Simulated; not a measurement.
Reactions of `[AlH2][SiH2]Cl`.

Calculated with an electronic-structure code (gas phase, PBE0-D4/def2-TZVP geometries, no zero-point term in ΔE). CCSD(T)/CBS is the MP2 limit (def2-TZVPP, def2-QZVPP) plus CCSD(T) − MP2 in def2-TZVPP, frozen cores. This one scheme is used for every species. Double bonds are as drawn, so ΔE can hold a change between cis and trans. DFT in def2-TZVPP. Each species was taken in one conformer, which may not be the lowest. Close contacts that the SMILES don't draw, and that count in the energies: Cl···Al 2.53 Å in `[AlH2][SiH2][SiH2]Cl`; S···Al 2.54 Å in `[AlH2][O]CS`; Al···Cl 2.59 Å in `C=C(Cl)[SiH2][AlH2]`.

| reaction | PBE0-D4 (kJ/mol) | CCSD/CBS(def2) (kJ/mol) | CCSD(T)/CBS(def2) (kJ/mol) |
| --- | --- | --- | --- |
| `[AlH2][SiH2]Cl` + `NCF` → `FC[NH][AlH2]` + `[SiH3]Cl` | -79 | -95 | -95 |
| `[AlH2][SiH2]Cl` + PH₃ → `[AlH2][SiH2]P` + HCl | 59 | 69 | 66 |
| `[AlH2][SiH2]Cl` + `[SiH3]Cl` → `[AlH2][SiH2][SiH2]Cl` + HCl | 40 | 61 | 54 |
| `[AlH2][SiH2]Cl` + `OCS` → `[AlH2][O]CS` + `[SiH3]Cl` | -159 | -164 | -167 |
| `[AlH2][SiH2]Cl` + `F/C=C\S` → `F/C=C/[S][AlH2]` + `[SiH3]Cl` | -103 | -104 | -108 |
| `[AlH2][SiH2]Cl` + `C[SiH](S)Cl` → `C[SiH](Cl)S[SiH2]Cl` + `[AlH3]` | -62 | -66 | -69 |
| `[AlH2][SiH2]Cl` + `[SiH3]N[SiH2]Cl` → `[SiH3]N([SiH2]Cl)[SiH2]Cl` + `[AlH3]` | -48 | -60 | -62 |
| `[AlH2][SiH2]Cl` + `C=CCl` → `C=C(Cl)[SiH2][AlH2]` + HCl | 69 | 78 | 71 |
| `[AlH2][SiH2]Cl` + `OC(F)F` → `O[C](F)(F)[AlH2]` + `[SiH3]Cl` | 40 | 29 | 28 |
| `[AlH2][SiH2]Cl` + silanol → `[AlH2][SiH2]O[SiH3]` + HCl | 4 | -4 | -3 |

Largest T1 diagnostic: 0.014, for `[AlH2][SiH2]P`.

Wall times of runs on species here (2 to 13 atoms): PBE0-D4/def2-TZVPP single point (23 runs), 0.2 to 5.5 s each on 2 to 4 threads, plus one NVIDIA H100 GPU for 2 of the runs; PBE0-D4/def2-TZVP vibrational analysis (18 runs), 1.5 s to 3.9 min each on 2 to 4 threads. They ran on various AMD EPYC, Arm Neoverse and Intel Xeon processors (where recorded). Some hosts and some GPUs were shared, and the program was a development build.
